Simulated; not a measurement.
Cost and result for the atomization energy of C$_{2}$H$_{7}$ClInNO, SMILES `C[N](C)[In]([OH])[Cl]` (13 atoms, 12 bonds).

```xyz
13

C    -1.3193    0.5618    0.9231
N    -0.2762    0.0296    0.0847
C    -0.7192   -1.0188   -0.7953
In    1.6141    0.6577    0.1841
O     3.1064   -0.0300   -0.9069
Cl    2.1278    2.3419    1.6816
H    -0.9372    1.3524    1.5722
H    -2.1371    0.9884    0.3235
H    -1.7576   -0.2160    1.5664
H     0.0993   -1.3913   -1.4169
H    -1.1245   -1.8765   -0.2372
H    -1.5120   -0.6688   -1.4735
H     2.8356   -0.7303   -1.5059
```

The species carries charge 0 and has multiplicity 1. Correlated methods include outer-core shells of In, which these sets cover unevenly. In takes the def2 core potential. Geometry: relaxed with PBE0-D4/def2-TZVP. It is one conformer, not always the lowest. Program: an electronic-structure code. All runs use 2 threads of an AMD EPYC 7R13 on a shared host and a share of an NVIDIA H100 80 GB. Times are those of one run each, without the atoms' runs, and a repeat can differ threefold. Electronic energies, without spin–orbit coupling; frozen cores. CCSD(T)/CBS adds CCSD(T) − MP2 in def2-TZVPP to the MP2 limit, and its time is that of the two runs behind it. T1 = 0.015. With those shells the extrapolation isn't a true limit. B3LYP takes the VWN-RPA correlation (the form of Gaussian; ORCA's B3LYP/G).

CCSD(T)/CBS is a level of theory with its own doubt, some kJ/mol a heavy atom from the limit and from the frozen cores, so smaller differences don't rank the functionals.

| level | functions | wall time |
| --- | --- | --- |
| PBE0-D4/def2-TZVPP | 314 | 2.2 s |
| PBE-D4/def2-TZVPP (with forces) | 314 | 2.4 s |
| r2SCAN-D4/def2-TZVPP (with forces) | 314 | 2.5 s |
| ωB97X-V/def2-TZVPP | 314 | 2.8 s |
| B2PLYP/def2-TZVPP | 314 | 3.1 s |
| B3LYP-D4/def2-TZVPP (with forces) | 314 | 4.3 s |
| ωB97M-V/def2-TZVPP (with forces) | 314 | 4.4 s |
| CCSD(T)/def2-TZVPP | 314 | 7 s |
| MP2/def2-QZVPP | 590 | 7.5 s |
| CCSD(T)/CBS(def2) | – | 15 s |

What atomization energy does each give, and how far from CCSD(T)/CBS? (Estimate.)

Computed: 
| level | atomization (kJ/mol) | difference from CCSD(T)/CBS | per bond |
| --- | --- | --- | --- |
| PBE0-D4/def2-TZVPP | 4514.7 | -27.2 | -2.3 |
| PBE-D4/def2-TZVPP (with forces) | 4610.5 | 68.6 | 5.7 |
| r2SCAN-D4/def2-TZVPP (with forces) | 4516.7 | -25.2 | -2.1 |
| ωB97X-V/def2-TZVPP | 4538.2 | -3.7 | -0.3 |
| B2PLYP/def2-TZVPP | 4456.4 | -85.5 | -7.1 |
| B3LYP-D4/def2-TZVPP (with forces) | 4495.8 | -46.1 | -3.8 |
| ωB97M-V/def2-TZVPP (with forces) | 4531.1 | -10.8 | -0.9 |
| CCSD(T)/def2-TZVPP | 4402.3 | -139.6 | -11.6 |
| MP2/def2-QZVPP | 4563.8 | 21.9 | 1.8 |
| CCSD(T)/CBS(def2) | 4541.9 | 0.0 | 0.0 |

The D4 term adds +46.4 kJ/mol with B3LYP and +24.9 kJ/mol with PBE0; it sums over pairs of atoms, weighted by their polarisabilities, and B3LYP, whose exchange is more repulsive, gets the larger term. In def2-TZVPP, CCSD(T) changes the Hartree–Fock value by +1248.8 kJ/mol (the triples alone add +79.1 kJ/mol) and MP2 changes it by +1327.1 kJ/mol; breaking electron pairs costs correlation energy, which Hartree–Fock lacks. From PBE to PBE0 (25 % exact exchange), in def2-TZVPP and without D4, the atomization energy moves by −91.7 kJ/mol: exact exchange takes away binding that semilocal exchange gives to molecules.

Spin–orbit coupling would lower the free In atoms strongly, and the atomization energy with them, by more than many differences here.
